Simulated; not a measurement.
Neutral francium inside a hard spherical wall (all orbitals vanish at R), configuration held at [Rn] 7s1 and not refilled when levels cross. Calculated with a radial shooting solver on a logarithmic mesh with Libxc functionals: scalar-relativistic Kohn-Sham, LDA (Slater exchange, Perdew-Wang correlation), spin-unpolarised, spherical densities, point nucleus. Eigenvalues in eV, with the zero of energy where the potential of the charges vanishes at infinity; a dash marks a level that is unbound or too diffuse for the functional's potential to be trusted. A positive occupied level is held by the wall or, in an anion where self-interaction has pushed it up, behind a barrier. The pressure on the wall is -dE/dV.

[
 {"R (bohr)": "free", "E (hartree)": "-24246.0952", "kinetic (hartree)": "27931.047", "e(5d)": "-57.702", "e(6s)": "-28.699", "e(6p)": "-12.339", "e(7s)": "-2.334", "e(7p, empty)": "-0.651", "e(6d, empty)": "-0.312", "pressure (GPa)": "0"},
 {"R (bohr)": "15", "E (hartree)": "-24246.0951", "kinetic (hartree)": "27931.048", "e(5d)": "-57.682", "e(6s)": "-28.679", "e(6p)": "-12.320", "e(7s)": "-2.318", "e(7p, empty)": "-0.552", "e(6d, empty)": "-0.250", "pressure (GPa)": "0.00128"},
 {"R (bohr)": "12", "E (hartree)": "-24246.0937", "kinetic (hartree)": "27931.060", "e(5d)": "-57.583", "e(6s)": "-28.580", "e(6p)": "-12.225", "e(7s)": "-2.225", "e(7p, empty)": "-0.248", "e(6d, empty)": "-0.080", "pressure (GPa)": "0.0184"},
 {"R (bohr)": "7", "E (hartree)": "-24246.0376", "kinetic (hartree)": "27931.325", "e(5d)": "-56.402", "e(6s)": "-27.452", "e(6p)": "-11.172", "e(7s)": "-0.123", "e(7p, empty)": "4.039", "e(6d, empty)": "1.864", "pressure (GPa)": "2.14"},
 {"R (bohr)": "5", "E (hartree)": "-24245.7497", "kinetic (hartree)": "27932.630", "e(5d)": "-53.448", "e(6s)": "-24.918", "e(6p)": "-8.755", "e(7s)": "7.259", "e(7p, empty)": "15.801", "e(6d, empty)": "6.578", "pressure (GPa)": "34.3"},
 {"R (bohr)": "4", "E (hartree)": "-24244.9723", "kinetic (hartree)": "27936.033", "e(5d)": "-48.156", "e(6s)": "-20.601", "e(6p)": "-4.040", "e(7s)": "21.710", "e(7p, empty)": "35.600", "e(6d, empty)": "14.779", "pressure (GPa)": "214"},
 {"R (bohr)": "2.5", "E (hartree)": "-24234.7361", "kinetic (hartree)": "27974.398", "e(5d)": "-18.679", "e(6s)": "11.179", "e(6p)": "37.069", "e(7s)": "134.04", "e(7p, empty)": "169.38", "e(6d, empty)": "76.963", "pressure (GPa)": "7900"}
]

Timing: 7 timed runs behind this took 0.21 to 0.25 s of wall time each (median 0.22 s), on one thread (processor not recorded).
